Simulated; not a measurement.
Species: neutral bromine. Configuration: [Ar] 3d9 4s2 4p5 5s1 (not the ground configuration).

All-electron calculation, Dirac Kohn-Sham, BLYP, spin-unpolarised, spherical densities, finite nucleus; open shells fill j = l - 1/2 first; Fermi nuclear charge, rms radius 4.1629 fm. Program: a radial shooting solver on a logarithmic mesh with Libxc functionals.

Energy parts (hartree):
total: -2604.30156
kinetic: 2670.89186
electron-nucleus: -6269.73502
Hartree: 1086.28036
exchange-correlation: -91.73875

Orbitals (lengths in bohr, moments of r in powers of bohr; <r^-3> diverges for s and p1/2):
| orbital | occ. | eigenvalue (hartree) | <r^4> | <1/r> | <r^2> | <r^-3> |
|---|---|---|---|---|---|---|
| 1s1/2 | 2 | -490.1477 | 0.00001560 | 35.66 | 0.002461 | - |
| 2s1/2 | 2 | -64.51078 | 0.003098 | 7.955 | 0.04230 | - |
| 2p1/2 | 2 | -58.18261 | 0.002132 | 7.923 | 0.03251 | - |
| 2p3/2 | 4 | -56.43628 | 0.002305 | 7.663 | 0.03395 | 1299 |
| 3s1/2 | 2 | -9.42264 | 0.1871 | 2.629 | 0.3440 | - |
| 3p1/2 | 2 | -7.22100 | 0.2120 | 2.516 | 0.3551 | - |
| 3p3/2 | 4 | -6.96327 | 0.2276 | 2.454 | 0.3680 | 193.5 |
| 3d3/2 | 4 | -3.14736 | 0.3368 | 2.212 | 0.3996 | 25.01 |
| 3d5/2 | 5 | -3.10530 | 0.3454 | 2.196 | 0.4047 | 24.20 |
| 4s1/2 | 2 | -1.00772 | 12.65 | 0.8523 | 2.824 | - |
| 4p1/2 | 2 | -0.51804 | 27.69 | 0.7166 | 4.006 | - |
| 4p3/2 | 3 | -0.49393 | 30.17 | 0.7004 | 4.176 | 18.12 |
| 5s1/2 | 1 | -0.07569 | 1912 | 0.2342 | 33.92 | - |

The highest occupied level is 5s1/2 at -2.060 eV. The density falls to 0.001 e/bohr^3 at r = 4.60 bohr.

Run on one thread of a shared host, so times are rough (Arm Neoverse N1): 0.14 s of CPU time, 0.14 s wall, 15 iterations on 2437 mesh points.
